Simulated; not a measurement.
Exchange energies: the exact (Fock) value of the Kohn-Sham orbitals and density-functional approximations, as 100 (|E| - |E exact|)/|E exact|, negative where the magnitude is too small. Species: Md36+ [Kr] 4d10 4f14 5s2 5p3; Se4+ [Ar] 3d10 4s2; Xe50+ [He] 2s2; H 1s1; Mc [Rn] 5f14 6d10 7s2 7p3. All-electron calculation, non-relativistic Kohn-Sham, exchange-only B88, spin-polarised, spherical densities, point nucleus. Program: a radial shooting solver on a logarithmic mesh with Libxc functionals. Every spin shell is full or empty, so the densities are truly spherical. Functionals are evaluated on that one density, not self-consistently.

functional	Md36+	Se4+	Xe50+	H	Mc
exact (hartree)	-457.313	-84.0630	-43.6385	-0.307263	-620.405
LDA	-3.76	-5.62	-12.37	-14.01	-3.26
PBE	-0.40	-0.30	-0.89	-1.62	-0.36
revPBE	-0.30	-0.10	+0.26	-0.15	-0.30
SOGGA	-1.81	-2.50	-5.22	-6.19	-1.59
G96	+0.42	+0.43	-0.02	-0.06	+0.44
r2SCAN	-0.28	+0.04	-0.57	+0.24	-0.29
MS2	-0.74	-0.33	+0.54	+0.33	-0.72
TASK	-1.74	-2.44	-3.52	+0.24	-1.61

Timing: 5 timed runs behind this took 0.07 to 0.41 s of wall time each (median 0.19 s), on one thread (processor not recorded).
